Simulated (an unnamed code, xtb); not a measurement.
## Two structures of C3H6NaO

Structure a is a doublet given by its coordinates and structure b is `CC[CH][O][Na]`, a doublet. Both are isolated molecules in the gas phase, relaxed with r2SCAN-D4/def2-SVP; the shapes shown needn't be the lowest conformers.

a (Å):

```xyz
11

C    -1.7742    0.4549    0.4543
C    -0.5209    1.1503    0.9649
C     0.6771    0.9922    0.0694
Na    0.6039    0.9836   -2.6354
O     0.8265    0.0094   -0.7003
H    -2.1069    0.9015   -0.4994
H    -2.6020    0.5384    1.1745
H    -1.5766   -0.6113    0.2701
H    -0.6893    2.2248    1.1549
H    -0.2380    0.7267    1.9545
H     1.5354    1.6734    0.2845
```

Close contacts (Å): C1–C2 1.52, C2–C3 1.50, C3–Na4 2.71, C3–O5 1.26, Na4–O5 2.18, C1–H6 1.10, C1–H7 1.10, C1–H8 1.10, C2–H9 1.10, C2–H10 1.11, C3–H11 1.12.

b (Å):

```xyz
11

C    -0.9766    2.0858    1.0842
C     0.3279    1.5102    0.5492
C     0.9477    0.4747    1.4371
Na    3.3393   -1.3391    0.0390
O     2.0554   -0.0500    1.1900
H    -1.4101    2.8182    0.3874
H    -0.8211    2.5933    2.0499
H    -1.7256    1.2930    1.2434
H     1.0724    2.3069    0.3600
H     0.1714    1.0369   -0.4470
H     0.3400    0.1104    2.2993
```

Runs give these differences E(b) − E(a): GFN2-xTB −3.9 kcal/mol; HF/STO-3G +13.1 kcal/mol (at GFN2-xTB geometries); r2SCAN-D4/def2-SVP//GFN2-xTB −6.4 kcal/mol.

Question: Which of the two would you expect CCSD(T)/def2-SVP + ΔMP2/def2-TZVPP electronic energies to favour?

Answer: Structure b; the calculation gives E(b) − E(a) = −3.6 kcal/mol.

The same difference at several levels:

```
                             level            geometry  E(b) − E(a) (kcal/mol)  departure from the last row (kcal/mol)  job, with rough time for the two
                          GFN2-xTB            GFN2-xTB                      −3.9                                    −0.3                      optimisation
                         HF/STO-3G            GFN2-xTB                     +13.1                                   +16.7              single point, 0.36 s
      r2SCAN-D4/def2-SVP//GFN2-xTB            GFN2-xTB                      −6.4                                    −2.8                single point, 10 s
                r2SCAN-D4/def2-SVP  r2SCAN-D4/def2-SVP                      −3.2                                    +0.4             optimisation, 7.7 min
                       HF/def2-SVP  r2SCAN-D4/def2-SVP                      −7.9                                    −4.3           part of the CCSD(T) run
                      MP2/def2-SVP  r2SCAN-D4/def2-SVP                      −5.8                                    −2.2           part of the CCSD(T) run
                  CCSD(T)/def2-SVP  r2SCAN-D4/def2-SVP                      −5.4                                    −1.8                      single point
CCSD(T)/def2-SVP + ΔMP2/def2-TZVPP  r2SCAN-D4/def2-SVP                      −3.6                                                     single point, 3.9 min
```

HF/STO-3G puts the two in the other order. The largest departure from CCSD(T)/def2-SVP + ΔMP2/def2-TZVPP is that of HF/STO-3G, 16.7 kcal/mol. The last row adds to CCSD(T) the change of the MP2 difference between the two basis sets, here +1.8 kcal/mol.

With harmonic frequencies from r2SCAN-D4/def2-SVP (ideal gas, rigid rotor, one conformer each, 298.15 K, 1 atm): on the last row, ΔE + ΔZPE = −3.7 kcal/mol. A mode under 50 cm⁻¹ makes harmonic enthalpies and free energies unreliable, so none is given.

Open shells are spin-unrestricted. The correlated steps freeze 5 core orbitals; the last core shell of Na is correlated, in a basis made for valence electrons. Run with the unnamed code, xtb 6.7.1; the last row on 2 threads of Arm Neoverse V1 on a shared host.
